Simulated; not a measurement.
`[SiH3][O][Al]([SH])[Cl]` + `[CH]1=[CH][GeH2]1` → `[SiH3][C]1=[CH][GeH2]1` + `[OH][Al]([SH])[Cl]`  (formal exchange of groups at the Si–O bond)

Calculated with an electronic-structure code (gas phase, PBE0-D4/def2-TZVP geometries, no zero-point term in ΔE). CBS: MP2 limit from def2 TZ/QZ plus the TZ coupled-cluster correction, frozen cores. Functionals use def2-TZVPP. B3LYP here is the variant with VWN-RPA as its local correlation; programs differ in this. For Ge outer-core shells are correlated without core-valence functions, which leaves a few kJ/mol of doubt a bond. Scalar relativity is left out up to krypton. Each species was taken in one conformer, which may not be the lowest.

```tsv
species	B3LYP-D4 energy (Eh)
`[SiH3][O][Al]([SH])[Cl]`	-1468.33701
`[CH]1=[CH][GeH2]1`	-2155.60827
`[SiH3][C]1=[CH][GeH2]1`	-2446.34899
`[OH][Al]([SH])[Cl]`	-1177.56448
```

Q: Work out ΔE.

A: ΔE = (-2446.34899) + (-1177.56448) − (-1468.33701) − (-2155.60827) = 0.03181 Eh = +0.87 eV. CCSD(T)/CBS gives +0.85 eV.

Largest T1 diagnostic among the species: 0.013.

In def2-TZVPP, CCSD(T) changes the Hartree–Fock value by −0.24 eV (the triples alone add −0.04 eV) and MP2 changes it by −0.27 eV. From PBE to PBE0 (25 % exact exchange), in def2-TZVPP and without D4, ΔE moves by +0.08 eV.

Wall times of runs on species here (6 to 10 atoms): PBE0-D4/def2-TZVPP single point (4 runs), 1.4 to 2.9 s each; PBE0-D4/def2-TZVP vibrational analysis (3 runs), 50 to 85 s each. They ran on 2 to 4 threads of various AMD EPYC, Arm Neoverse and Intel Xeon processors (where recorded). Some hosts were shared with other jobs. The program was a development build.
